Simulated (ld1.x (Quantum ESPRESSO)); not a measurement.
**Configuration tests for ytterbium (PAW)**

ld1.x (Quantum ESPRESSO) 7.5 input, shortened:

```
&input
   title='Yb', zed=70., rel=1, dft='PZ', iswitch=3,
   config='[Xe] 4f14 5d0 6s2 6p0'
 /
 &inputp
   pseudotype=3, lpaw=.true., tm=.true., lloc=-1, rcloc=1.10,
   nlcc=.true., new_core_ps=.true., rcore=0.60,
   which_augfun='PSQ', rmatch_augfun_nc=.true.
 /
8
5S  1  0   2.00   0.00  1.95  2.30  0.0
6S  2  0   2.00   0.00  1.95  2.30  0.0
5P  2  1   6.00   0.00  1.95  2.25  0.0
6P  3  1   0.00   0.00  1.95  2.25  0.0
5D  3  2   0.00   0.00  1.75  2.35  0.0
5D  3  2   0.00   5.05  1.75  2.35  0.0
4F  4  3  14.00   0.00  0.90  1.15  0.0
4F  4  3   0.00   1.40  0.90  1.15  0.0
 &test
   configts(1)='4f14 5s2 5p6 5d0 6s2 6p0'
 /
```

Energies are relative to the spin-unpolarised reference configuration 4f14 5s2 5p6 5d0 6s2 6p0; without spin polarisation the order of configurations can differ from experiment. Not all tests gave a result: test run stopped at test 7 of 9 (negative rho).

Its overlap operator is not positive definite in a basis up to 400 Ry (lowest eigenvalue s -0.12, p -0.33), so the file is unfit for use: the generalised eigenproblem breaks down once the basis is large enough, and its test numbers describe a broken file.

| valence configuration | charge | ΔE all-electron (eV) | error AE − PS (meV) |
| --- | --- | --- | --- |
| 4f14 5s2 5p6 5d0 6s1 6p0 | +1 | 6.760 | -4.6 |
| 4f14 5s2 5p6 5d0 6s0 6p0 | +2 | 19.221 | -8.9 |
| 4f13 5s2 5p6 5d0 6s0 6p0 | +3 | 46.150 | +426 |
| 4f14 5s2 5p6 5d0 6s0 6p2 | 0 | 6.321 | -1.1 |
| 4f14 5s2 5p6 5d0 6s1 6p1 | 0 | 3.037 | -1.2 |
| 4f14 5s2 5p6 5d0 6s1.5 6p0 | +0.5 | 2.695 | -1.6 |

Levels in the configuration 4f14 5s2 5p6 5d0 6s0 6p2:

```
level  all-electron (eV)  pseudo (eV)
   4f             -6.283       -6.271
   5s            -58.244      -58.235
   5p            -30.691      -30.680
   6p             -2.392       -2.391
```

The ghost test of this file was not conclusive.

Time and hardware: the run behind this took 2.7 s (wall time) on one thread (processor not recorded).
